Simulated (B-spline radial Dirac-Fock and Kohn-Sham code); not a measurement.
## Magnetic form factor of the 5f shell of Np⁵⁺

System: Np⁵⁺ in the configuration [Rn] 5f2.

The run's input, task.json:

```json
{"items": [{
  "Z": 93,
  "q": 5,
  "cfg": [[1, 0, 2], [2, 0, 2], [2, 1, 6], [3, 0, 2], [3, 1, 6], [3, 2, 10], [4, 0, 2], [4, 1, 6], [4, 2, 10], [4, 3, 14], [5, 0, 2], [5, 1, 6], [5, 2, 10], [5, 3, 2], [6, 0, 2], [6, 1, 6]],
  "A": 237,
  "rrms": 5.7436,
  "do": ["scatter"],
  "s": [0.0, 0.08, 0.09, 0.1, 0.12, 0.14, 0.17, 0.19, 0.23, 0.26, 0.31, 0.36, 0.42, 0.49, 0.58, 0.67, 0.79, 0.92, 1.07, 1.26, 1.47, 1.71, 2.0],
  "pz": [0, 0.1, 0.2, 0.3, 0.4, 0.5, 0.6, 0.8, 1.0, 1.2, 1.4, 1.6, 1.8, 2.0, 2.5, 3.0, 4.0, 5.0, 7.0, 10.0, 15.0, 20.0, 30.0, 40.0, 60.0, 100.0],
  "hv_scatter": [1000, 2000, 17479.3, 20000, 50000, 100000, 200000, 500000]
}]}
```

Launch: `python xray_run.py task.json out`

The computed values come from a radial atomic solver: relativistic Hartree-Fock (Dirac-Fock) wave functions, averaged over the configuration. ⟨j_K⟩ is the integral of the 5f radial density with the spherical Bessel function j_K(4πsr), s = sin θ/λ.

Hund's rules give S = 1, L = 5, J = 4 for 5f2, so g = 0.800, and the dipole approximation is F = ⟨j0⟩ + C₂⟨j2⟩ with C₂ = (2 − g)/g = 1.500.

| s (Å⁻¹) | ⟨j0⟩ | ⟨j2⟩ | ⟨j4⟩ | ⟨j6⟩ | F (dipole) | tabulated ⟨j0⟩ |
| --- | --- | --- | --- | --- | --- | --- |
| 0 | 1.0000 | 0.0000 | 0.0000 | 0.0000 | 1.0000 | 1.0004 |
| 0.08 | 0.9228 | 0.0303 | 0.0004 | 0.0000 | 0.9683 | 0.9229 |
| 0.09 | 0.9034 | 0.0378 | 0.0006 | 0.0000 | 0.9601 | 0.9033 |
| 0.1 | 0.8822 | 0.0458 | 0.0010 | 0.0000 | 0.9509 | 0.8820 |
| 0.12 | 0.8350 | 0.0634 | 0.0019 | 0.0000 | 0.9300 | 0.8347 |
| 0.14 | 0.7825 | 0.0823 | 0.0034 | 0.0001 | 0.9060 | 0.7821 |
| 0.17 | 0.6969 | 0.1117 | 0.0067 | 0.0003 | 0.8645 | 0.6964 |
| 0.19 | 0.6371 | 0.1311 | 0.0098 | 0.0005 | 0.8337 | 0.6366 |
| 0.23 | 0.5165 | 0.1664 | 0.0182 | 0.0014 | 0.7661 | 0.5163 |
| 0.26 | 0.4293 | 0.1883 | 0.0263 | 0.0025 | 0.7118 | 0.4295 |
| 0.31 | 0.2978 | 0.2134 | 0.0424 | 0.0055 | 0.6178 | 0.2986 |
| 0.36 | 0.1895 | 0.2232 | 0.0601 | 0.0103 | 0.5244 | 0.1905 |
| 0.42 | 0.0929 | 0.2173 | 0.0803 | 0.0182 | 0.4188 | 0.0935 |
| 0.49 | 0.0220 | 0.1927 | 0.0992 | 0.0295 | 0.3110 | 0.0214 |
| 0.58 | -0.0194 | 0.1474 | 0.1123 | 0.0447 | 0.2017 | -0.0209 |
| 0.67 | -0.0266 | 0.1008 | 0.1129 | 0.0577 | 0.1246 | -0.0271 |
| 0.79 | -0.0132 | 0.0504 | 0.0995 | 0.0685 | 0.0624 | -0.0117 |
| 0.92 | 0.0065 | 0.0161 | 0.0761 | 0.0707 | 0.0306 | 0.0074 |
| 1.07 | 0.0216 | -0.0016 | 0.0485 | 0.0640 | 0.0191 | 0.0195 |
| 1.26 | 0.0265 | -0.0045 | 0.0218 | 0.0484 | 0.0197 | 0.0241 |
| 1.47 | 0.0213 | 0.0016 | 0.0053 | 0.0302 | 0.0236 | 0.0247 |

Radial moments of the shell: ⟨r²⟩ = 1.705, ⟨r⁴⟩ = 5.069, ⟨r⁶⟩ = 24.24 in powers of bohr. Tabulated ⟨j0⟩: the fit in Brown, International Tables for Crystallography C, 4.4.5, itself from free-ion calculations whose configuration may differ.
